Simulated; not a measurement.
Species: H₃In, SMILES `[InH3]` with one electron removed (charge 1, multiplicity 2), formula H3In.

Task: How many basis functions does frozen-core CCSD(T)/def2-TZVPP // B3LYP-D3(BJ)/def2-TZVP use, how many core orbitals are frozen, and how many electrons are correlated?

Result: 92 basis functions and 4 frozen orbitals, which leaves 15 correlated electrons (filled d shells below the valence shell are correlated). Core time is of the order of minutes.
